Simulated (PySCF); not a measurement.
These are TPSSh-D3(BJ)/def2-TZVP // PBE0-D3(BJ)/def2-SVP (PySCF) values and carry that method's errors. Isolated molecules, 0 K electronic values unless said otherwise. One relaxed conformer stands for a flexible species; it need not be the lowest. Excitations are Tamm–Dancoff values on a coarser integration grid. The basis has no diffuse functions, so Rydberg states are missing or too high.

Reference species (SMILES): `[SiH3]C([SiH3])([SiH3])[SiH3]` (neutral, multiplicity 1).

| Quantity | Result |
|---|---|
| HOMO–LUMO gap | 7.61 eV |
| HOMO | -8.22 eV |
| S1 excitation (TDA) | 7.20 eV |

Changed species: `CCC([SiH3])([SiH3])CC` (C–C–C–Si torsion 56°, Si–C–C–C torsion 58°) (2 of 4 SiH3 replaced by C2H5; the reference has 0 of 4 SiH3 replaced by C2H5).

Question: What does the change do to the HOMO–LUMO gap, HOMO and S1 excitation (TDA)?

Answer: the HOMO–LUMO gap falls by 0.24 eV, to 7.37 eV; the HOMO goes up by 1.11 eV, to -7.11 eV; the S1 excitation (TDA) falls by 0.23 eV, to 6.97 eV.
